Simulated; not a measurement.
Ionisation ladder of nobelium, from No XLV to No LIV. Each ion is in the ground configuration listed by NIST, and IE = E(next ion) - E(this ion). Calculated with a radial shooting solver on a logarithmic mesh with Libxc functionals: scalar-relativistic Kohn-Sham, PBE, spin-polarised, spherical densities, point nucleus; open shells are filled with parallel spins first (spin-orbit coupling, left out, can overturn this in heavy ions).

species     configuration  E (hartree)  IE, Delta-SCF (eV)  -e(HOMO) (eV)     HOMO  <r> HOMO (bohr)  IE, NIST (eV)    kind  error (eV)
No XLV     [Kr] 4d10 4f12  -35486.9775              2245.5         2207.2  4f down            0.276           2110  theory      +135.5
No XLVI    [Kr] 4d10 4f11  -35404.4587              2324.4         2285.8  4f down            0.274           2200  theory      +124.4
No XLVII   [Kr] 4d10 4f10  -35319.0373              2404.3         2365.3  4f down            0.272           2290  theory      +114.3
No XLVIII   [Kr] 4d10 4f9  -35230.6802              2485.1         2445.6  4f down            0.270           2380  theory      +105.1
No XLIX     [Kr] 4d10 4f8  -35139.3553              2566.7         2526.9  4f down            0.268           2470  theory       +96.7
No L        [Kr] 4d10 4f7  -35045.0315              2669.4         2628.5    4f up            0.265           2570  theory       +99.4
No LI       [Kr] 4d10 4f6  -34946.9343              2754.0         2712.7    4f up            0.263           2680  theory       +74.0
No LII      [Kr] 4d10 4f5  -34845.7280              2839.5         2797.8    4f up            0.261           2760  theory       +79.5
No LIII     [Kr] 4d10 4f4  -34741.3795              2925.9         2883.8    4f up            0.259           2860  theory       +65.9
No LIV      [Kr] 4d10 4f3  -34633.8564              3013.1         2970.6    4f up            0.257           2950  theory       +63.1

Reference values: NIST Atomic Spectra Database (exp. = measured, semi-emp. = semi-empirical, theory = theoretical value adopted there). The ionisation energy per charge of the ion left behind rises most, in proportion, at No L ([Kr] 4d10 4f7), from 52.381 to 53.387 eV. Open shells are spherical and high-spin; term and fine-structure splittings are not resolved. Spin-orbit splitting is averaged out at the scalar-relativistic level.

Time and hardware: 11 timed runs behind this took 0.2 to 3.6 s of wall time each (median 0.22 s), on one thread (processor not recorded).
